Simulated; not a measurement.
A set of 12 reactions (atomization), with CCSD(T)/CBS values in kJ/mol:

| reaction | ΔE |
| --- | --- |
| `B[SiH](F)[SiH2]N` → B• + F• + 7 H• + N• + 2 Si• | 3966.1 |
| `F[SiH2][InH2]` → F• + 4 H• + In• + Si• | 1879.5 |
| `[CH3][SnH2][SiH2]F` → C• + F• + 7 H• + Si• + Sn• | 3508.4 |
| `FC1N[SiH2]1` → C• + F• + 4 H• + N• + Si• | 2740.8 |
| `C=NCNC` → 3 C• + 8 H• + 2 N• | 4964.2 |
| `CN(C)[CH2][AlH2]` → Al• + 3 C• + 10 H• + N• | 5260.5 |
| `B[SiH]([SiH3])Cl` → B• + Cl• + 6 H• + 2 Si• | 2993.3 |
| `C=C[SiH2]C(=O)S` → 3 C• + 6 H• + O• + S• + Si• | 4610.0 |
| `O[SiH](Cl)C1=CN1` → 2 C• + Cl• + 4 H• + N• + O• + Si• | 3817.3 |
| `C1=NCNCS1` → 3 C• + 6 H• + 2 N• + S• | 4712.7 |
| `[CH3][Cd][CH](C)C` → 4 C• + Cd (atom) + 10 H• | 5326.4 |
| `[CH2]1[SiH2][S][SnH2]1` → C• + 6 H• + S• + Si• + Sn• | 3148.4 |

Gas-phase electronic energies from the program, PBE0-D4/def2-TZVP geometries. CBS: MP2 limit from def2 TZ/QZ plus the TZ coupled-cluster correction, frozen cores. This one scheme is used for every species, atoms too. Functionals use def2-TZVPP. B3LYP here is the variant with VWN-RPA as its local correlation; programs differ in this. Open shells (•) are unrestricted, without spin–orbit coupling. Spin–orbit coupling would lower the free atoms: a little for Al, B, C, Cl, F, O, S, Si; strongly for In, Sn. def2 core potentials past Kr. For Cd, In, Sn outer-core shells are correlated without core-valence functions, so the limit isn't a true one: a few kJ/mol of doubt a bond, and 10 to 20 or more in all where bonds break to atoms. Each species was taken in one conformer, which may not be the lowest.

Problem. Give the mean, mean absolute and largest difference (level minus CCSD(T)/CBS, kJ/mol) for: r2SCAN-D4, PBE0-D4, ωB97X-V, ωB97M-V, B2PLYP, r2SCAN, PBE0, B3LYP, SCS-MP2/def2-TZVPP, CCSD(T)/def2-TZVPP, HF/def2-QZVPP, SCS-MP2/def2-QZVPP, HF/CBS(def2), MP2/CBS(def2). (Estimate.)

Solution. The calculation gave: 
| level | mean | mean absolute | largest |
| --- | --- | --- | --- |
| r2SCAN-D4 | 4.3 | 16.2 | 35.6 |
| PBE0-D4 | 1.7 | 32.9 | 77.9 |
| ωB97X-V | 20.2 | 20.5 | 40.3 |
| ωB97M-V | 11.6 | 19.7 | 39.6 |
| B2PLYP | -50.2 | 50.2 | -86.9 |
| r2SCAN | -1.6 | 15.6 | -36.7 |
| PBE0 | -18.7 | 32.6 | -80.8 |
| B3LYP | -41.1 | 41.2 | -97.2 |
| SCS-MP2/def2-TZVPP | -68.5 | 68.5 | -92.0 |
| CCSD(T)/def2-TZVPP | -108.0 | 108.0 | -147.2 |
| HF/def2-QZVPP | -1090.9 | 1090.9 | -1531.8 |
| SCS-MP2/def2-QZVPP | 4.3 | 18.8 | 36.5 |
| HF/CBS(def2) | -1089.8 | 1089.8 | -1530.7 |
| MP2/CBS(def2) | 43.4 | 46.6 | 125.9 |

The largest T1 diagnostic in the set is 0.018, for Al• (customary mark 0.045).

CCSD(T)/CBS is a level of theory with its own doubt, and the functionals carry their triple-zeta basis error, so these figures describe this set and don't rank the functionals.

Wall-clock times of runs on species here (7 to 15 atoms): PBE0-D4/def2-TZVPP single point (12 runs), 1.8 to 4.7 s each on 2 to 4 threads, plus one NVIDIA H100 GPU for one of the runs; B97M-V/def2-TZVPP single point (6 runs), 2.5 to 16 s each on 2 to 4 threads, plus one NVIDIA H100 GPU for one of the runs; MP2/def2-QZVPP single point (12 runs), 4.7 to 36 s each on 2 to 4 threads, plus one NVIDIA H100 GPU for one of the runs; CCSD(T)/def2-TZVPP single point (12 runs), 8.1 s to 7.1 min each on 2 to 4 threads, plus one NVIDIA H100 GPU for one of the runs. They ran on various AMD EPYC, Arm Neoverse and Intel Xeon processors (where recorded). Some hosts and some GPUs were shared with other jobs. The program was a development build.
